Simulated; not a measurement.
Results at the PBE0-D4/def2-TZVP geometry: LUMO energy (B3LYP/def2-TZVPP) 0.58 eV; zero-point energy (PBE0-D4/def2-TZVP) 268.9 kJ/mol; size of the dipole moment (B3LYP/def2-TZVPP) 1.78 D.

Each molecule was computed in one conformer, which needn't be the lowest.

Q: Which molecule gave them?
A. `CC1=C(N)C1`
B. `CCCC#N`
C. `C[Si]1(N)CO1`
D. `N[C]1(F)[AlH][S]1`

A: A. The others give `N[C]1(F)[AlH][S]1`: -1.72, 113.6, 3.78; `C[Si]1(N)CO1`: 0.32, 246.3, 2.78; `CCCC#N`: 0.25, 270.5, 4.24.

B3LYP here is the variant with VWN-RPA as its local correlation; programs differ in this.

Wall times of runs on species here: PBE0-D4/def2-TZVP vibrational analysis (4 runs), 2.4 to 2.7 min each. They ran on 2 to 4 threads of Arm Neoverse V1 or Arm Neoverse V2. Shared hosts; development build.
